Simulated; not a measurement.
`CC1=C([SiH3])[Se]1` + `CBCl` → `CB([SiH3])Cl` + `CC1=C[Se]1`  (formal exchange of groups at the Si–C bond)

Gas-phase electronic energies from the program, PBE0-D4/def2-TZVP geometries. CBS: MP2 limit from def2 TZ/QZ plus the TZ coupled-cluster correction, frozen cores. DFT in def2-TZVPP. B3LYP here is the variant with VWN-RPA as its local correlation; programs differ in this. For Se outer-core shells are correlated without core-valence functions, which leaves a few kJ/mol of doubt a bond. Scalar relativity is left out up to krypton.

Problem. Is it downhill or uphill in electronic energy at CCSD(T)/CBS, and by how much? (An estimate is asked.)

Solution. The program gave: Uphill: ΔE = +14.3 kcal/mol.

Problem. What do these levels give: PBE0-D4, B3LYP-D4, ωB97X-V, HF/def2-TZVPP, SCS-MP2/def2-QZVPP, MP2/CBS(def2)? (An estimate is asked.)

Solution. The program gave: PBE0-D4 12.5, B3LYP-D4 14.5, ωB97X-V 13.1, HF/def2-TZVPP 16.9, SCS-MP2/def2-QZVPP 16.5, MP2/CBS(def2) 16.6 kcal/mol.

Largest T1 diagnostic among the species: 0.012.

From PBE to PBE0 (25 % exact exchange), in def2-TZVPP and without D4, ΔE moves by +0.7 kcal/mol.

Wall times of runs on species here (7 to 11 atoms): PBE0-D4/def2-TZVPP single point (4 runs), 1.9 to 6.5 s each on 2 to 4 threads; PBE0-D4/def2-TZVP vibrational analysis (3 runs), 52 s to 7.9 min each on 2 threads. They ran on Arm Neoverse V1 or Intel Xeon Platinum 8488C (where recorded). Some hosts were shared, and the program was a development build.
